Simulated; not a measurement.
# Ligand exchange: Cd(CH3)Cl + C4H11N → Cd(CH3)(NH2) + C4H9Cl

Species: Cd(CH3)Cl, singlet; C4H11N `CC(C)(C)N`, singlet; Cd(CH3)(NH2), singlet; C4H9Cl (2-chloro-2-methylpropane) `CC(C)(C)Cl`, singlet. The partners trade Cl for NH2: Cd–Cl and C–NH2 bonds give way to Cd–NH2 and C–Cl.

Shapes, held fixed at every level: PBE0-D4/def2-TZVP. Flexible molecules stand in one conformer, not always the lowest. Programs: an electronic-structure code. Electronic energies: no zero-point or thermal term.

| level | kind | ΔE (kJ/mol) | less CCSD(T)/def2-TZVPP |
| --- | --- | --- | --- |
| SPW92/def2-TZVPP | LDA | +116.4 | -5.7 |
| B3LYP-D4/def2-TZVPP | global hybrid | +124.8 | +2.7 |
| PBE0-D4/def2-TZVPP | global hybrid | +129.0 | +6.9 |
| r2SCAN0-D4/def2-TZVPP | global hybrid | +133.8 | +11.7 |
| wB97M-V/def2-TZVPP | range-separated hybrid | +128.6 | +6.5 |
| B2PLYP/def2-TZVPP | double hybrid | +123.1 | +1.0 |
| CCSD(T)/def2-SVP | coupled cluster or CI | +140.8 | +18.7 |
| CCSD(T)/def2-TZVPP | coupled cluster or CI | +122.1 | 0.0 |

The highest level, CCSD(T)/def2-TZVPP, gives ΔE = +122.1 kJ/mol; the levels span +116.4 to +140.8. The column of differences is taken from that level and isn't an error. No measured value is set beside it here. For atoms past krypton def2 sets carry core potentials with scalar relativity. Correlated rows may include outer-core shells of Cd, which these sets cover unevenly.

Cost: 35 timed runs behind this (inputs of 6 to 16 atoms) needed 0.5 s to 10 min of wall time each (median 4 s), on 2 to 4 threads of Intel Xeon 6975P-C (where recorded). For example: PBE0-D4/def2-TZVPP single point (4 runs), 0.9 to 6.5 s each; PBE0-D4/def2-TZVP vibrational analysis (3 runs), 24 s to 5.1 min each. The times give a sense of scale, and aren't a controlled comparison. Some hosts were shared with other jobs. The program was a development build.
